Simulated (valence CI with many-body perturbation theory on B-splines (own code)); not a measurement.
Level structure of Md60+

Computed by relativistic CI+MBPT: five valence electrons over a frozen Dirac-Fock core [Kr], radial functions for each j: 7 s, 7 p, 8 d, 6 f, 4 g, 1 h, with the one-electron correlation potential Σ1, the two-electron term Σ2, the three-electron term Σ3, Breit, model QED; selected CI, second order for the rest, scaled by the run's own slope (own B-spline code, finite nucleus).

No measured spectrum was set against this ion. As an estimate, large intervals hold to a few tenths of a per cent, small ones and those within an open d or f shell to about a per cent. Among the levels kept, up to 340 cm⁻¹ of a level comes from second order outside the variational space, and about a tenth of that is noise between levels of different J, which matters for small intervals. The list stops below the first excitations out of the core. Only levels of the ground parity were solved; by the run's estimate the other parity begins above the list, which can be wrong where configurations are misplaced.

Levels 1 to 27 of 27, with energies above the lowest level, (4d3/2^4 4d5/2) J=5/2. "Leading %" is the weight of the configuration and term that name the level; weights of strongly mixed levels are sums over their largest components and can fall short, so below about 35 % the name and the second component can differ from the true leading terms, or belong to a minority configuration. In the jj column 3d3/2^4 stands for four electrons in 3d with j = 3/2. Lifetimes count E1, E2, E3, M1 and M2 decay at the calculated energies, and are blank where another channel may lead or the interval is too uncertain; long ones can be off by a factor of two.

```tsv
No.	Configuration	Term	J	E (cm⁻¹)	Leading %	g	Lifetime	Leading jj
1	4d5	2D	5/2	0	28	1.224		4d3/2^4 4d5/2 (99 %)
2	4d5	6S	5/2	682430	29	1.317	109 ns	4d3/2^3 4d5/2^2 (99 %)
3	4d5	4G	7/2	736990	29	1.170	249 ns	4d3/2^3 4d5/2^2 (100 %)
4	4d5	4D	3/2	746220	37	1.110	122 ns	4d3/2^3 4d5/2^2 (99 %)
5	4d5	2H	11/2	747940	47	1.089		4d3/2^3 4d5/2^2 (100 %)
6	4d5	2G	9/2	773300	37	1.127	163 μs	4d3/2^3 4d5/2^2 (99 %)
7	4d5	2D	5/2	792650	41	1.118	9.19 μs	4d3/2^3 4d5/2^2 (99 %)
8	4d5	2F	7/2	811370	40	1.054	6.07 μs	4d3/2^3 4d5/2^2 (99 %)
9	4d5	2S	1/2	816380	37	1.696	43.7 μs	4d3/2^3 4d5/2^2 (98 %)
10	4d5	2D	3/2	904660	67	0.810	2.09 μs	4d3/2^3 4d5/2^2 (98 %)
11	4d5	6S	5/2	1412200	40	1.345	59.7 ns	4d3/2^2 4d5/2^3 (98 %)
12	4d5	4D	7/2	1458000	52	1.208	101 ns	4d3/2^2 4d5/2^3 (100 %)
13	4d5	4G	11/2	1463900	51	1.094	151 ns	4d3/2^2 4d5/2^3 (100 %)
14	4d5	4G	9/2	1471400	66	1.142	151 ns	4d3/2^2 4d5/2^3 (99 %)
15	4d5	2I	13/2	1492400	100	1.067	778 ns	4d3/2^2 4d5/2^3 (100 %)
16	4d5	4D	1/2	1492600	79	0.404	80.6 ns	4d3/2^2 4d5/2^3 (99 %)
17	4d5	4P	3/2	1502000	54	1.155	65.1 ns	4d3/2^2 4d5/2^3 (99 %)
18	4d5	2F	5/2	1505500	42	1.019	112 ns	4d3/2^2 4d5/2^3 (99 %)
19	4d5	2H	9/2	1534900	52	1.101	105 ns	4d3/2^2 4d5/2^3 (100 %)
20	4d5	2G	7/2	1545100	61	0.982	318 ns	4d3/2^2 4d5/2^3 (100 %)
21	4d5	2D	3/2	1552200	81	0.866	245 ns	4d3/2^2 4d5/2^3 (98 %)
22	4d5	4F	5/2	1552600	66	1.052	93.3 ns	4d3/2^2 4d5/2^3 (99 %)
23	4d5	4P	1/2	1583900	51	1.733	138 ns	4d3/2^2 4d5/2^3 (97 %)
24	4d5	2G	7/2	1587900	49	1.026	200 ns	4d3/2^2 4d5/2^3 (99 %)
25	4d5	2G	9/2	1629500	81	1.102	371 ns	4d3/2^2 4d5/2^3 (99 %)
26	4d5	2P	3/2	1696600	74	1.177	357 ns	4d3/2^2 4d5/2^3 (99 %)
27	4d5	2D	5/2	1721500	83	1.175	240 ns	4d3/2^2 4d5/2^3 (99 %)
```

The ionisation energy to 4d4 3P_0 of the next ion comes out as 3928.3 eV (NIST: 3926 ± 10 eV (theoretical)). All 27 levels together are meant to be complete up to 1733200 cm⁻¹.

Time and hardware: the calculation behind this took 89 s on one thread of Arm Neoverse V2. The host was shared, so the time is rough.
